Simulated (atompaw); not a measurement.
# Building the PAW (atompaw) potential for Hf (LDA (PW92), scalar-relativistic).

The input file (atompaw 4.2.0.5):

```
Hf 72
LDA-PW scalarrelativistic loggrid 2001 logderivrange -8 5 326
6 6 5 4 0 0
6 0 0
6 1 0
5 2 2
0 0 0
c
c
c
c
v
v
c
c
c
v
v
c
c
v
c
2
2.05 1.85 1.35 1.55
n
n
y
0.15
n
custom polynom gramschmidtortho sinc
3 -0.5 ultrasoft
1.95
2.05
1.55
2.05
2.05
2.05
PWSCFOUT
UPFDX 0.0125d0 UPFXMIN -7.d0 UPFZMESH 72.d0
END
```

Command:

```bash
atompaw < Hf.input > Hf.log
```

The program printed (summary file):

```
[... start of the log left out ...]
   Valence                  :     -675.93955108750856

 PAW parameters:
       lmax =            2
         rc =    2.0503142737499269
        irc =         1464
   rc_shape =    1.8508445655013683
    rc_vloc =    1.3522393085300617
    rc_core =    1.5499649253544445
   Vloc: Non norm-conserving form with l= 3;e=  -5.0000E-01
   Projector type: polynomial pseudization + Gram-Schmidt ortho.
   Sinc^2 compensation charge shape zeroed at   1.8508E+00

 Number of basis functions     6
 No.   n  nodes  l      Energy         Cp coeff         Occ
  1    5    4    0   -0.6055584E+01  0.1000000E+01  0.2000000E+01
  2    6    5    0   -0.1307757E+01  0.2566282E-01  0.0000000E+00
  3    5    3    1   -0.3740734E+01  0.1000000E+01  0.6000000E+01
  4    6    4    1   -0.8909713E+00 -0.4624841E-02  0.0000000E+00
  5    5    2    2   -0.1250586E+01  0.1000000E+01  0.2000000E+01
  6  999    3    2    0.1500000E+00 -0.1411542E-03  0.0000000E+00

 Eigenvalues of overlap operator (in the basis of projectors):
    1       -1.94083971E+03
    2       -8.01381279E+00
    3       -7.01865304E+00
    4        7.66542550E-01
    5        1.29263910E+01
    6        1.64409481E+01

The overlap operator has at least one negative eigenvalue!
It might be not positive definite...
Program is stopping.
This probably means that your projectors are too similar
or that your PAW basis is incomplete.
Advice: try to change your input parameters (f.i. : reference energies).
```

The run stopped because the overlap operator built from these waves and projectors is not positive definite.

The run took about 12 s on one core of a shared server CPU.
